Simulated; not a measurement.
The gradient vanishes at this geometry of arsine (point group C2v).

```xyz
4

As    -0.3622     0.0299     0.0439
H     -0.5187    -1.6454     0.1599
H     -0.2697     1.7104    -0.0644
H      1.1506    -0.0947    -0.1393
```
Charge 0, spin multiplicity 3.

### Question
Minimum or saddle, according to PBE/def2-TZVP, unrestricted as run?

### Answer
Minimum. Modes (cm⁻¹): 643, 764, 928, 978, 1570, 2169. At this level the state lies 3.11 eV above the end found at multiplicity 1. At this point <S²> = 2.01.
